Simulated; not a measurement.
Reactions of `[NH2][GeH]([Cl])[Cl]`.

Isolated molecules relaxed with PBE0-D4/def2-TZVP; ΔE leaves out vibrations. CCSD(T)/CBS adds triple-zeta CCSD(T) − MP2 to the extrapolated MP2 energy (def2 sets, frozen cores). This one scheme is used for every species. Double bonds are as drawn, so ΔE can hold a change between cis and trans. DFT in def2-TZVPP. def2 core potentials past Kr. For Br, Ge, Sn outer-core shells are correlated without core-valence functions, which leaves a few kJ/mol of doubt a bond. Scalar relativity is left out up to krypton. One conformer a species, not always the lowest.

| reaction | PBE0-D4 (kcal/mol) | CCSD/CBS(def2) (kcal/mol) | r2SCAN-D4 (kcal/mol) |
| --- | --- | --- | --- |
| `[NH2][GeH]([Cl])[Cl]` + H₂ → `[NH2][GeH2][Cl]` + HCl | 11.8 | 11.0 | 13.1 |
| `[NH2][GeH]([Cl])[Cl]` + `C=C` → `C=[CH][GeH]([NH2])[Cl]` + HCl | 16.9 | 16.5 | 17.6 |
| `[NH2][GeH]([Cl])[Cl]` + CH₄ → `[CH3][GeH]([NH2])[Cl]` + HCl | 18.4 | 17.5 | 19.2 |
| `[NH2][GeH]([Cl])[Cl]` + H₂O → `[OH][GeH]([Cl])[Cl]` + NH₃ | -6.4 | -5.7 | -7.7 |
| `[NH2][GeH]([Cl])[Cl]` + `N=C=O` → `O=C=[N][GeH]([Cl])[Cl]` + NH₃ | -7.6 | -7.9 | -7.3 |
| `[NH2][GeH]([Cl])[Cl]` + H₂S → `[SH][GeH]([Cl])[Cl]` + NH₃ | -9.5 | -7.5 | -8.9 |
| `[NH2][GeH]([Cl])[Cl]` + `CC[SiH](C)F` → `[CH3][GeH]([Cl])[Cl]` + `C[SiH](F)CN` | 11.4 | 12.4 | 12.3 |
| `[NH2][GeH]([Cl])[Cl]` + `F/C(Br)=C\[SiH3]` → `[Cl][GeH]([Cl])[Br]` + `N/C(F)=C/[SiH3]` | -26.6 | -23.4 | -25.9 |
| `[NH2][GeH]([Cl])[Cl]` + `C[O][SnH]([Cl])[O]C` → `[NH2][Ge]([Cl])([Cl])[Cl]` + `C[O][SnH2][O]C` | 5.1 | 7.2 | 5.5 |
| `[NH2][GeH]([Cl])[Cl]` + HCl → `[Cl][GeH]([Cl])[Cl]` + NH₃ | -14.4 | -12.8 | -14.3 |

Give the CCSD(T)/CBS values in the same order. (Best estimate.)

The calculation gave: 11.9, 16.0, 17.4, -5.8, -7.9, -8.0, 12.4, -22.6, 6.9, -12.9 kcal/mol.

Largest T1 diagnostic: 0.018, for `N=C=O`.

Wall times of runs on species here (2 to 14 atoms): PBE0-D4/def2-TZVPP single point (25 runs), 0.05 to 7 s each on 2 to 4 threads, plus one NVIDIA H100 GPU for one of the runs; PBE0-D4/def2-TZVP vibrational analysis (21 runs), 0.15 s to 2.8 min each on 2 to 4 threads, plus one NVIDIA H100 GPU for one of the runs. They ran on various AMD EPYC, Arm Neoverse and Intel Xeon processors (where recorded). Some hosts and some GPUs were shared with other jobs. The program was a development build.
